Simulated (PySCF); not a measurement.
## What settings do to a single point of [Nd(C4H4)2]−

The sound run of [Nd(C4H4)2]− (singlet in the valence; each metal's 4f electrons, 3 of them, lie in its core potential, out of spins and levels) uses PySCF 2.14.0, RKS TPSS, Nd lcecp-1-SVP with ECP49, C def2-SVP, H def2-SVP; non-relativistic Hamiltonian with scalar-relativistic core potentials where named; density fitting; no spin-orbit coupling, grid (50, 194), threshold 1e-8 Eh and 55 cycles, at the relaxed geometry:

```xyz
17

Nd    0.0000    0.0000    0.0000
C     1.0004    0.2694    2.4468
C    -0.2694    1.0004    2.4468
C    -1.0004   -0.2694    2.4468
C     0.2694   -1.0004    2.4468
H     2.0456    0.5510    2.6213
H    -0.5510    2.0456    2.6213
H    -2.0456   -0.5510    2.6213
H     0.5510   -2.0456    2.6213
C     1.0004   -0.2694   -2.4468
C    -0.2694   -1.0004   -2.4468
C    -1.0004    0.2694   -2.4468
C     0.2694    1.0004   -2.4468
H     2.0456   -0.5510   -2.6213
H    -0.5510   -2.0456   -2.6213
H    -2.0456    0.5510   -2.6213
H     0.5510    2.0456   -2.6213
```

There Nd1 has a Mulliken charge of 0.59 e and the dipole about the centre of mass is 0.00 D. Each run below changes one thing and starts from free metal ions and neutral atoms unless it says otherwise; with 55 cycles, smearing, a level shift and second-order steps follow where DIIS fails, and their cycles count. Energy shifts count from the sound run. On f atoms grids over 110 angular points are at least (60, 302).

| change | outcome | cycles | energy shift (eV) | largest force component (eV/Å) | charge on Nd1 (e) | dipole about the centre of mass (D) |
| --- | --- | --- | --- | --- | --- | --- |
| all coordinates × 1.12 | converged | 12 | 6.27 | 3.03 | 0.60 | 0.00 |

Task: One further run converged with energy shift (eV) 39.32, largest force component (eV/Å) 118.74, charge on Nd1 (e) 0.61, dipole about the centre of mass (D) 3.95. Which change was it?
A. start from the bare core Hamiltonian, limit 96 cycles
B. grid (30, 86)
C. H9 put 0.8 Å from Nd1, limit 62 cycles

Result: C.

Task: And the other changes listed?

Result: 
```
                                               change    outcome  cycles  energy shift (eV)  largest force component (eV/Å)  charge on Nd1 (e)  dipole about the centre of mass (D)
                                        grid (30, 86)  converged       9               0.15                            0.03               0.58                                 0.00
start from the bare core Hamiltonian, limit 96 cycles  converged      15             0.0000                            0.00               0.59                                 0.00
```

Unsound on purpose, so not properties of the compound: H9 put 0.8 Å from Nd1, limit 62 cycles.

Forces carry noise of the integration grid, about 0.01 to 0.03 eV/Å.

No frequency check is given that shows the relaxed geometry to be a minimum. An lcecp potential fixes the number of 4f electrons, so in runs with it no electron can move into or out of that shell.

Timing: 6 timed runs behind this (inputs of 17 atoms) took 10 s to 1.9 min of wall time each (median 24 s), on 4 threads of Arm Neoverse V1. The hosts were shared with other jobs.
